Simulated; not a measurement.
All-electron atom: Am56+ in [Kr] 4d3. Calculated with a radial shooting solver on a logarithmic mesh with Libxc functionals: scalar-relativistic Kohn-Sham, exchange-only LDA, spin-polarised, spherical densities, point nucleus; open shells are filled with parallel spins first (spin-orbit coupling, left out, can overturn this in heavy ions).

Unscreened Slater integrals over Kohn-Sham orbitals (cm^-1). They are taken over the spin-up orbitals.

\begin{tabular}{lr}
integral & value \\ \hline
F0(4d,4d) & 673360 \\
F2(4d,4d) & 341550 \\
F4(4d,4d) & 233100 \\
F0(4d,4p) & 669140 \\
F2(4d,4p) & 340520 \\
G1(4d,4p) & 420900 \\
G3(4d,4p) & 270610 \\
F0(4d,4s) & 686140 \\
G2(4d,4s) & 340570 \\
F0(4d,3d) & 858960 \\
F2(4d,3d) & 262180 \\
F4(4d,3d) & 133370 \\
G0(4d,3d) & 82354 \\
G2(4d,3d) & 106900 \\
G4(4d,3d) & 84834 \\
F0(4p,4p) & 667260 \\
F2(4p,4p) & 345270 \\
F0(4p,4s) & 683500 \\
G1(4p,4s) & 455530 \\
F0(4p,3d) & 843740 \\
F2(4p,3d) & 247450 \\
G1(4p,3d) & 79741 \\
G3(4p,3d) & 81276 \\
F0(4s,4s) & 701900 \\
F0(4s,3d) & 875290 \\
G2(4s,3d) & 87084 \\
F0(3d,3d) & 1523400 \\
F2(3d,3d) & 781030 \\
F4(3d,3d) & 503660 \\
\end{tabular}

Derived for the open shells (J is the average intra-shell exchange parameter used in DFT+U). 4d: Racah B = F2/49 - 5 F4/441 = 4328 cm^-1, C = 35 F4/441 = 18500 cm^-1, C/B = 4.27, F4/F2 = 0.682, J = (F2 + F4)/14 = 41050 cm^-1.

The calculation behind this needed 0.21 s on one thread (processor not recorded).
